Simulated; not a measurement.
**Nudged elastic band run: CH₄F₂Si**

Input file:

```yaml
crystal:
  periodic: [false, false, false]
  atoms:
    - { symbol: Si, position_ang: [0.193983, -0.032244, 0.382095] }
    - { symbol: H, position_ang: [-0.308183, -0.289852, 1.765015] }
    - { symbol: C, position_ang: [2.041522, 0.025323, 0.199915] }
    - { symbol: H, position_ang: [2.494493, -0.940389, 0.501545] }
    - { symbol: H, position_ang: [2.321284, 0.226856, -0.853157] }
    - { symbol: H, position_ang: [2.475099, 0.824802, 0.833635] }
    - { symbol: F, position_ang: [-0.447957, 1.381148, -0.122022] }
    - { symbol: F, position_ang: [-0.412239, -1.195644, -0.588826] }
basis:
  gaussian: { orbitals: def2-SVP }
hamiltonian:
  xc: pbe
  dispersion: d4
neb:
  order_check: false
  images: 5
  f_tol: 0.05
  max_iterations: 60
  spring: { min: 2.0, max: 10.0 }
  final_atoms:
    - { symbol: Si, position_ang: [-1.09472688, -0.11922858, 0.00501531] }
    - { symbol: H, position_ang: [1.60175693, 0.0994884, 1.76657878] }
    - { symbol: C, position_ang: [2.12847596, 0.08250186, 0.79220917] }
    - { symbol: H, position_ang: [1.91079077, -0.86468615, 0.26388522] }
    - { symbol: H, position_ang: [1.7997528, 0.93745563, 0.17228989] }
    - { symbol: H, position_ang: [3.21739327, 0.15986806, 0.97194074] }
    - { symbol: F, position_ang: [-0.66745767, 1.11533735, -0.99966019] }
    - { symbol: F, position_ang: [-0.53798318, -1.41073657, -0.85405892] }
  initial_path:
    images:
      - { positions_ang: [[0.193983, -0.032244, 0.382095], [-0.308183, -0.289852, 1.765015], [2.041522, 0.025323, 0.199915], [2.494493, -0.940389, 0.501545], [2.321284, 0.226856, -0.853157], [2.475099, 0.824802, 0.833635], [-0.447957, 1.381148, -0.122022], [-0.412239, -1.195644, -0.588826]] }
      - { positions_ang: [[0.12866625, -0.02664625, 0.25751443], [0.06295663, -0.1961512, 1.66295706], [2.02932313, 0.0215857, 0.30492257], [2.45234468, -0.96893755, 0.46090073], [2.22660301, 0.3333518, -0.72164278], [2.53491377, 0.72989851, 0.97087675], [-0.55713248, 1.34478925, -0.25126329], [-0.51967298, -1.23789025, -0.56606546]] }
      - { positions_ang: [[0.0633495, -0.0210485, 0.13293385], [0.43409625, -0.1024504, 1.56089912], [2.01712425, 0.0178484, 0.40993015], [2.41019637, -0.99748609, 0.42025646], [2.13192202, 0.43984759, -0.59012857], [2.59472855, 0.63499501, 1.1081185], [-0.66630797, 1.3084305, -0.38050459], [-0.62710697, -1.2801365, -0.54330493]] }
      - { positions_ang: [[-0.00196726, -0.01545075, 0.00835328], [0.80523588, -0.00874961, 1.45884118], [2.00492538, 0.01411109, 0.51493772], [2.36804805, -1.02603464, 0.37961219], [2.03724103, 0.54634339, -0.45861435], [2.65454332, 0.54009152, 1.24536025], [-0.77548345, 1.27207174, -0.50974588], [-0.73454095, -1.32238275, -0.52054439]] }
      - { positions_ang: [[-0.36622046, -0.05004336, 0.00724062], [1.0707429, 0.02732973, 1.56142038], [2.04610891, 0.03690802, 0.60736154], [2.21562896, -0.97225181, 0.34103653], [1.95807829, 0.67671414, -0.24831294], [2.84215997, 0.41335036, 1.15422042], [-0.73947486, 1.21982695, -0.67305065], [-0.66902169, -1.35183403, -0.6317159]] }
      - { positions_ang: [[-0.73047367, -0.08463597, 0.00612797], [1.33624991, 0.06340906, 1.66399958], [2.08729243, 0.05970494, 0.69978535], [2.06320986, -0.91846898, 0.30246087], [1.87891555, 0.80708489, -0.03801153], [3.02977662, 0.28660921, 1.06308058], [-0.70346627, 1.16758215, -0.83635542], [-0.60350243, -1.3812853, -0.74288741]] }
      - { positions_ang: [[-1.09472688, -0.11922858, 0.00501531], [1.60175693, 0.0994884, 1.76657878], [2.12847596, 0.08250186, 0.79220917], [1.91079077, -0.86468615, 0.26388522], [1.7997528, 0.93745563, 0.17228989], [3.21739327, 0.15986806, 0.97194074], [-0.66745767, 1.11533735, -0.99966019], [-0.53798318, -1.41073657, -0.85405892]] }
```

Launched with:

```bash
$ dft run input.yaml --threads 1 --pin off --max-ram 2048MiB --backend cpu --events-out ev --progress --plain --runs-dir out
```

Output, in part (warnings, iteration lines, the closing report on the highest movable image, with atoms numbered from 0):

```
NEB end point (image 0): max|allowed force component| = 2.951e-2 eV/Å (the criterion of neb.relax_end_points is 1.000e-2)
NEB end point (image 6): max|allowed force component| = 1.103e-2 eV/Å (the criterion of neb.relax_end_points is 1.000e-2)
NEB iter   1: max|band force component| = 8.966e0 eV/Å  barrier→ = 5.6912 eV  barrier← = 4.3626 eV  Δτ_max = 0.1992 Å  (199 SCF iters)
NEB iter   2: max|band force component| = 6.341e0 eV/Å  barrier→ = 4.1258 eV  barrier← = 2.7972 eV  Δτ_max = 0.2000 Å  (162 SCF iters)
NEB iter   3: max|band force component| = 1.977e0 eV/Å  barrier→ = 3.6481 eV  barrier← = 2.3196 eV  Δτ_max = 0.2000 Å  (154 SCF iters)
NEB iter   4: max|band force component| = 1.645e0 eV/Å  barrier→ = 3.5082 eV  barrier← = 2.1796 eV  Δτ_max = 0.1045 Å  (159 SCF iters)
NEB iter   5: max|band force component| = 6.142e-1 eV/Å  barrier→ = 3.4170 eV  barrier← = 2.0884 eV  Δτ_max = 0.0543 Å  (145 SCF iters)
NEB iter   6: max|band force component| = 1.018e0 eV/Å  barrier→ = 3.3890 eV  barrier← = 2.0604 eV  CI = image 3  Δτ_max = 0.0798 Å  (144 SCF iters)
NEB iter   7: max|band force component| = 4.881e-1 eV/Å  barrier→ = 3.4754 eV  barrier← = 2.1469 eV  CI = image 3  Δτ_max = 0.0467 Å  (144 SCF iters)
NEB iter   8: max|band force component| = 3.156e-1 eV/Å  barrier→ = 3.4674 eV  barrier← = 2.1388 eV  CI = image 3  Δτ_max = 0.0178 Å  (146 SCF iters)
NEB iter   9: max|band force component| = 5.583e-2 eV/Å  barrier→ = 3.4662 eV  barrier← = 2.1376 eV  CI = image 3  Δτ_max = 0.0096 Å  (146 SCF iters)
NEB iter  10: max|band force component| = 1.684e-2 eV/Å  barrier→ = 3.4660 eV  barrier← = 2.1374 eV  CI = image 3  Δτ_max = 0.0000 Å  (287 SCF iters)
Total energy: -14395.33000265 eV, -529.0186200923 hartree
Atom 0 at    -0.250453    -0.012092     0.406187 Å, force    -0.003518     0.007108    -0.014023 eV/Å
Atom 1 at     0.716814     0.050302     1.551493 Å, force     0.001177    -0.005580    -0.003212 eV/Å
Atom 2 at     1.922457    -0.001532     0.403523 Å, force    -0.005977    -0.008100    -0.006284 eV/Å
Atom 3 at     2.227017    -1.051465     0.232734 Å, force     0.003884     0.001986     0.005113 eV/Å
Atom 4 at     1.954118     0.613001    -0.522351 Å, force    -0.001171    -0.000726     0.001527 eV/Å
Atom 5 at     2.556695     0.479858     1.173742 Å, force     0.000876     0.004588     0.000324 eV/Å
Atom 6 at    -0.414350     1.276425    -0.597458 Å, force     0.001690    -0.010689     0.009205 eV/Å
Atom 7 at    -0.354295    -1.354497    -0.529671 Å, force     0.003040     0.011414     0.007350 eV/Å
Dipole moment:     0.287481     0.018018     0.268636 e Å
```

The run converged. Neighbouring images differ by up to 1.5 eV, so the band resolves the path poorly. Another band between the same ends (5 images) ends at a top of the same energy, where a vibrational analysis finds 1 clearly imaginary mode. The orbitals stay closed-shell, which can raise the energy where a bond breaks towards radicals; this wasn't checked here.

Final band (atoms are numbered from 1 in the order of the input):

```json
{"image": "0", "path coordinate (Å)": "0.00", "energy (eV)": "0.00", "Si1–H2 (Å)": "1.49", "Si1–C3 (Å)": "1.86", "H2–C3 (Å)": "2.84"}
{"image": "1", "path coordinate (Å)": "1.21", "energy (eV)": "1.37", "Si1–H2 (Å)": "1.47", "Si1–C3 (Å)": "1.85", "H2–C3 (Å)": "2.15"}
{"image": "2", "path coordinate (Å)": "1.55", "energy (eV)": "2.88", "Si1–H2 (Å)": "1.46", "Si1–C3 (Å)": "1.99", "H2–C3 (Å)": "1.86"}
{"image": "3", "path coordinate (Å)": "1.81", "energy (eV)": "3.47", "Si1–H2 (Å)": "1.50", "Si1–C3 (Å)": "2.17", "H2–C3 (Å)": "1.67"}
{"image": "4", "path coordinate (Å)": "2.16", "energy (eV)": "2.62", "Si1–H2 (Å)": "1.66", "Si1–C3 (Å)": "2.37", "H2–C3 (Å)": "1.35"}
{"image": "5", "path coordinate (Å)": "2.67", "energy (eV)": "1.47", "Si1–H2 (Å)": "2.09", "Si1–C3 (Å)": "2.80", "H2–C3 (Å)": "1.13"}
{"image": "6", "path coordinate (Å)": "4.06", "energy (eV)": "1.33", "Si1–H2 (Å)": "3.23", "Si1–C3 (Å)": "3.32", "H2–C3 (Å)": "1.11"}
```

Run time: 93 s on 1 thread of Arm Neoverse V2 (shared host), peak memory 0.14 GiB.
